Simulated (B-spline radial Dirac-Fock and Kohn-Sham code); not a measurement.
Method: ΔSCF Dirac-Fock with Breit, self-energy and vacuum polarisation, finite nucleus, configuration average. Computed with an atomic code on a B-spline grid. Free atoms and ions in their tabulated ground configurations, energies from the vacuum level.

Q: Order these levels by binding energy, lowest first.
A. Cf⁺ 4p3/2
B. Tc⁵⁺ 2p3/2
C. Yb²⁺ 3s
D. Re⁺ 3d5/2
E. Se⁷⁺ 2p1/2
F. Tm⁴⁺ 3s

A: A (1308.2 eV), E (1617.2 eV), D (1901.9 eV), F (2375.8 eV), C (2418.5 eV), B (2762.1 eV).
